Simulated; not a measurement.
Ho IV, configuration [Xe] 4f9.75 6s0.25 (fractional occupations, a model configuration).

All-electron calculation, Dirac Kohn-Sham, XLYP, spin-unpolarised, spherical densities, point nucleus; open shells fill j = l - 1/2 first. Program: a radial shooting solver on a logarithmic mesh with Libxc functionals.

Energy parts (eV):
| part | energy |
|---|---|
| total | -343638.42 |
| kinetic | 378216.08 |
| electron-nucleus | -846614.13 |
| Hartree | 132170.01 |
| exchange-correlation | -7410.38 |

Orbitals (lengths in bohr, moments of r in powers of bohr):
orbital  occ.  eigenvalue (eV)      <r^2>
1s1/2       2        -55481.79  0.0005879
2s1/2       2        -9304.445   0.009107
2p1/2       2        -8856.959   0.006580
2p3/2       4        -7999.638   0.007803
3s1/2       2        -2106.038    0.06029
3p1/2       2        -1910.394    0.05588
3p3/2       4        -1731.374    0.06278
3d3/2       4        -1396.108    0.04962
3d5/2       6        -1357.003    0.05153
4s1/2       2        -444.5064     0.3033
4p1/2       2        -366.8174     0.3172
4p3/2       4        -326.4861     0.3550
4d3/2       4        -198.5822     0.4012
4d5/2       6        -191.2378     0.4161
4f5/2       6         -37.8676     0.7672
4f7/2    3.75         -36.8042     0.7922
5s1/2       2         -81.5956      1.745
5p1/2       2         -59.8010      2.169
5p3/2       4         -54.1822      2.467
6s1/2    0.25         -24.4685      9.981

The highest occupied level is 6s1/2 at -24.468 eV. Summed over all electrons, <r^2> = 35.58 bohr^2, which gives a Langevin (diamagnetic) susceptibility term of -28.2 x 10^-6 cm^3/mol.

Time and hardware: the run behind this needed 0.14 s (wall time) on one thread (processor not recorded).
